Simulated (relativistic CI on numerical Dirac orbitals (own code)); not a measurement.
Calculated at this level of theory: Dirac-Coulomb-Breit CI, orbitals from a KLI potential per configuration, model QED, unscaled Slater integrals (own radial code, finite nucleus).

The strongest absorption lines from the ground level of an ion, among the configurations computed and to levels below about 392 eV (vacuum wavelength in nm, gf): 3.7625 (1.5), 4.2508 (5.1), 4.2535 (2.4), 4.2817 (3.1), 4.9627 (20), 4.9660 (13), 4.9756 (6.7), 4.9925 (19).

Which ion is it?
A. Db XXIX
B. Hs XXXII
C. No XXVI
D. Rg XXXV

B. Hs XXXII has 77 electrons and the ground level 5s2 5p6 5d9 2D_5/2; the strongest line goes to 5s2 5p6 5d8 5f 2F°_7/2. The pattern of lines fixes the number of electrons, and along that sequence the line energies rise steadily with the charge (about as its square where n changes within one kind of shell, about linearly where n is kept but much faster in heavy ions where fine structure, which grows about as Z⁴, sets the gap, and irregularly where shells cross), which fixes Z. Configurations outside the model, such as inner-shell arrays, can give stronger lines. At this charge energies of transitions that change n are usually good to better than 1 %, and those within a shell (Δn = 0) to a few per cent.

LS names give the leading component of a level, which can be under half, so a name can repeat, a term be missing and a line seem to break the LS rules.

Run time: the run behind this took 3.2 s of wall time on one thread of Arm Neoverse V1. The host was shared with other jobs.
